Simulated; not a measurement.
The einsteinium ion Es39+, configuration [Kr] 4d10 4f13.75 5p0.25 (fractional occupations, a model configuration).

Calculated with a radial shooting solver on a logarithmic mesh with Libxc functionals: Dirac Kohn-Sham, LDA (Slater exchange, Perdew-Wang correlation), spin-unpolarised, spherical densities, finite nucleus; open shells are shared between the two j in proportion to 2j + 1; Fermi nuclear charge, rms radius 5.85 fm (estimated from 0.836 A^(1/3) + 0.57 fm).

Energy parts (eV):
| part | energy |
|---|---|
| total | -902400.08 |
| kinetic | 1156972.88 |
| electron-nucleus | -2291778.56 |
| Hartree | 245422.62 |
| exchange-correlation | -13017.02 |

Orbitals (lengths in bohr, moments of r in powers of bohr; <r^-3> diverges for s and p1/2; r(max) is where P^2 peaks):
| orbital | occ. | eigenvalue (eV) | <r^-3> | r(max) | small-component weight |
|---|---|---|---|---|---|
| 1s1/2 | 2 | -139879.3 | - | 0.007073 | 1.51e-01 |
| 2s1/2 | 2 | -27981.63 | - | 0.04327 | 3.62e-02 |
| 2p1/2 | 2 | -27148.68 | - | 0.03012 | 3.65e-02 |
| 2p3/2 | 4 | -21598.88 | 46320 | 0.04001 | 2.99e-02 |
| 3s1/2 | 2 | -8199.838 | - | 0.1225 | 1.26e-02 |
| 3p1/2 | 2 | -7810.120 | - | 0.1127 | 1.26e-02 |
| 3p3/2 | 4 | -6500.743 | 11930 | 0.1321 | 1.07e-02 |
| 3d3/2 | 4 | -5883.976 | 2145 | 0.1008 | 1.06e-02 |
| 3d5/2 | 6 | -5629.329 | 1575 | 0.1059 | 1.01e-02 |
| 4s1/2 | 2 | -3094.898 | - | 0.2702 | 4.84e-03 |
| 4p1/2 | 2 | -2912.971 | - | 0.2649 | 4.75e-03 |
| 4p3/2 | 4 | -2546.819 | 3415 | 0.3007 | 4.02e-03 |
| 4d3/2 | 4 | -2258.119 | 592.2 | 0.2864 | 3.82e-03 |
| 4d5/2 | 6 | -2191.090 | 423.8 | 0.2961 | 3.65e-03 |
| 4f5/2 | 5.89286 | -1813.385 | 112.2 | 0.2447 | 3.34e-03 |
| 4f7/2 | 7.85714 | -1794.127 | 104.2 | 0.2488 | 3.27e-03 |
| 5s1/2 | 0 | -1563.133 | - | 0.5243 | 2.10e-03 |
| 5p1/2 | 0.0833333 | -1481.167 | - | 0.5294 | 2.03e-03 |
| 5p3/2 | 0.166667 | -1352.928 | 1246 | 0.5845 | 1.82e-03 |
| 5d3/2 | 0 | -1224.329 | 213.4 | 0.5951 | 1.70e-03 |
| 5d5/2 | 0 | -1200.204 | 154.6 | 0.6095 | 1.66e-03 |

The highest occupied level is 5p3/2 at -1352.9 eV. The configuration is held as typed, so some empty levels lie below it. The density falls to 0.001 e/bohr^3 at r = 1.08 bohr. Summed over all electrons, <r^2> = 3.754 bohr^2, which gives a Langevin (diamagnetic) susceptibility term of -2.97 x 10^-6 cm^3/mol.

Run time: the run behind this took 0.13 s of wall time on one thread (processor not recorded).
